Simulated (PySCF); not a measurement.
Spinor energies of Cf⁸⁹⁺ (californium, charge +89)

Start: [He] 2s2 2p5; 2p1/2 filled at m_j = -1/2, +1/2; 2p3/2 filled at m_j = -1/2, +1/2, +3/2. Calculated with PySCF 2.14 in an even-tempered Gaussian basis (16 s from 92 bohr⁻², ratio 2.4; 14 p from 120 bohr⁻², ratio 2.4; 5 d from 400 bohr⁻², ratio 2.6; 4 f from 600 bohr⁻², ratio 2.6): generalised Hartree-Fock with the X2C-1e Hamiltonian and a Gaussian nucleus; one run each with spin-orbit coupling (SO) switched off, then screened by Boettger's factors.

| spinor shell | electrons | ε, spin-free (eV) | ε, screened SO (eV) | weight of nominal j (screened SO) | rms radius, screened SO (bohr) |
| --- | --- | --- | --- | --- | --- |
| 1s1/2 | 2 | -146196.6 | -146070.0 | 1.000 | 0.0138 |
| 2s1/2 | 2 | -35720.8 | -35685.2 | 1.000 | 0.0551 |
| 2p1/2 | 2 | -30918.0 | -34997.8 | 1.000 | 0.0457 |
| 2p3/2 | 3 | -30918.0 | -29538.9 | 1.000 | 0.0555 |

```tsv
quantity	spin-free	screened SO
E (hartree)	-19869.34098	-20021.86730
M_J	3/2	3/2
⟨J²⟩	3.750	3.750
⟨L²⟩	2.000	2.099
⟨S²⟩	0.750	0.849
```

Each row is a mean over spinors that exchange with the open shell spreads, by up to 94.492 eV (2s1/2).

Breit and QED terms are absent; they matter most for the inner s and p1/2 levels.

Densities and radii are taken from the X2C orbitals without a picture-change correction, which distorts them close to the nucleus.

Without spin-orbit coupling the j labels of p, d and f shells carry no meaning; the spin-free column gives the mean over the occupied spinors of each nl shell.

Run time: the PySCF run behind this needed 5.2 s of wall time on one thread of Intel Xeon 6975P-C. The host was shared, so the time is rough. Work shared with other runs, such as the integrals, isn't counted.
